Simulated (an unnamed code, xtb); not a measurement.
# Relative energy of two structures of C5H6BCl

Structure I: a singlet given by its coordinates. Structure II: `BC1=C(Cl)C=CC1`, a singlet. Both are isolated molecules in the gas phase, relaxed with PBE0-D3(BJ)/def2-SVP; the shapes shown needn't be the lowest conformers.

I (Å):

```
atom    x (Å)    y (Å)    z (Å)
   C  -2.7360  -0.0876   0.0248
   C  -2.0129  -0.8688   1.0129
   C  -0.7262  -1.1319   0.4714
   C  -0.6572  -0.5567  -0.8003
   C  -1.8622   0.0969  -1.0778
   B  -2.0302   0.8337   1.3165
  Cl   0.7512  -0.4965  -1.7858
   H  -2.8001   1.2042   2.1727
   H  -1.0254   1.4399   1.0560
   H  -3.8139   0.0736   0.0161
   H  -2.4669  -1.3924   1.8542
   H   0.0964  -1.6279   0.9862
   H  -2.0615   0.7064  -1.9590
```

Close contacts (Å): C1–C2 1.45, C1–C5 1.42, C1–B6 1.74, C2–C3 1.42, C2–B6 1.73, C3–C4 1.40, C4–C5 1.40, C4–Cl7 1.72, C1–H10 1.09, C2–H11 1.09, C3–H12 1.09, C5–H13 1.09, B6–H8 1.21, B6–H9 1.20.

II (Å):

```xyz
13

C    -2.0010    0.3987    0.0662
C    -2.1203   -0.8152   -0.5693
C    -1.2434   -1.8207    0.0001
C    -0.5564   -1.2410    1.0112
C    -0.9661    0.1829    1.1392
B    -2.7454    1.6903   -0.2361
Cl   -3.1514   -1.1898   -1.8821
H    -2.5252    2.6834    0.4214
H    -3.5574    1.7363   -1.1288
H    -1.1775   -2.8503   -0.3513
H     0.1867   -1.7294    1.6441
H    -1.3691    0.4023    2.1460
H    -0.1049    0.8672    1.0199
```

Runs give these differences E(II) − E(I): GFN2-xTB −4.5 kcal/mol; HF/STO-3G −18.5 kcal/mol (at GFN2-xTB geometries); r2SCAN-D4/def2-SVP −3.9 kcal/mol (at GFN2-xTB geometries).

Question: Estimate E(II) − E(I) at the level CCSD(T)/def2-SVP + ΔMP2/def2-TZVPP.

Answer: Calculated at CCSD(T)/def2-SVP + ΔMP2/def2-TZVPP: E(II) − E(I) = −4.6 kcal/mol, so structure II lies lower.

Level by level:

```
                             level              geometry  E(II) − E(I) (kcal/mol)  departure from the last row (kcal/mol)  job, with rough time for the two
                          GFN2-xTB              GFN2-xTB                      −4.5                                     0.0                      optimisation
                         HF/STO-3G              GFN2-xTB                     −18.5                                   −13.9              single point, 0.44 s
                r2SCAN-D4/def2-SVP              GFN2-xTB                      −3.9                                    +0.7               single point, 6.1 s
              PBE0-D3(BJ)/def2-SVP  PBE0-D3(BJ)/def2-SVP                      −3.2                                    +1.4                optimisation, 40 s
                       HF/def2-SVP  PBE0-D3(BJ)/def2-SVP                     −15.9                                   −11.3           part of the CCSD(T) run
                      MP2/def2-SVP  PBE0-D3(BJ)/def2-SVP                      −1.3                                    +3.3           part of the CCSD(T) run
                  CCSD(T)/def2-SVP  PBE0-D3(BJ)/def2-SVP                      −6.1                                    −1.5                      single point
CCSD(T)/def2-SVP + ΔMP2/def2-TZVPP  PBE0-D3(BJ)/def2-SVP                      −4.6                                                        single point, 81 s
```

None of the levels shown reverses the order. The largest departure from CCSD(T)/def2-SVP + ΔMP2/def2-TZVPP is that of HF/STO-3G, 13.9 kcal/mol. The last row adds to CCSD(T) the change of the MP2 difference between the two basis sets, here +1.5 kcal/mol.

With thermal terms from frequencies at re-optimised GFN2-xTB minima (ideal gas, soft modes damped towards free rotors, one conformer each, 298.15 K, 1 atm): the zero-point term adds −0.2 kcal/mol; ΔH is −4.5 and ΔG −5.0 kcal/mol.

The correlated steps freeze 11 core orbitals. Codes used: unnamed code, xtb 6.7.1; the last row on 2 threads of Arm Neoverse V2 on a shared host.
